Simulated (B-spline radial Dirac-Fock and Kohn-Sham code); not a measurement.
# Atomic SCF run for Am⁴⁺

ΔSCF core binding energies without Breit or QED terms, calculated with a radial atomic solver. Keys: rel is the Hamiltonian (dirac, or spin-free x2c and nr, where L3 and M5 stand for the whole 2p and 3d shells), method is hf or an exchange,correlation pair (spin-unpolarised, also for the hole states), nuc the nuclear model, radius_factor scales its radius, rmax is the box in bohr, h the logarithmic mesh step, order the B-spline order, points the quadrature points per cell, c_factor scales the speed of light, and damp, ndamp, maxit and tol steer the iteration. The run stops when the commutator error falls below 10·tol·max(1, Z/10), or the numerical noise floor, and the energy has settled to about 1e-8 Ha; the virial ratio is −V/T.

Input (task.json):

```json
{"items": [{"Z": 95, "q": 4, "cfg": [[1, 0, 2], [2, 0, 2], [2, 1, 6], [3, 0, 2], [3, 1, 6], [3, 2, 10], [4, 0, 2], [4, 1, 6], [4, 2, 10], [4, 3, 14], [5, 0, 2], [5, 1, 6], [5, 2, 10], [5, 3, 5], [6, 0, 2], [6, 1, 6]], "A": 243, "rrms": 5.9048, "do": "settings", "holes": ["K", "L3", "M5"],
  "settings": [{"rel": "dirac", "method": "hf", "nuc": "fermi", "radius_factor": 1.0, "rmax": 45.0, "h": 0.3, "order": 7, "points": 10, "c_factor": 1.0, "maxit": 60, "damp": 0.5, "ndamp": 3, "tol": 1e-08}]}]}
```

Command: `python xray2_run.py task.json out`

Ground-state iterations:

```
iter   energy (Ha)        error
   1   -30463.48320189  4.01e+00
   2   -30475.45410327  4.98e-01
   3   -30478.82570983  1.62e-01
   4   -30479.12561486  5.39e-02
   5   -30479.15813560  1.77e-02
   6   -30479.16284329  5.18e-03
   7   -30479.16325102  1.15e-03
   8   -30479.16326902  2.31e-04
   9   -30479.16326984  9.77e-06
  10   -30479.16326984  1.69e-06
  11   -30479.16326984  3.27e-08
```

The ground state converged in 11 iterations, with total energy -30479.16327 Ha, virial ratio 1.80386 and highest orbital energy -51.17 eV. ΔSCF binding energies: K (1s) 125845.8 eV, L3 (2p3/2) 18626.8 eV, M5 (3d5/2) 3953.5 eV.
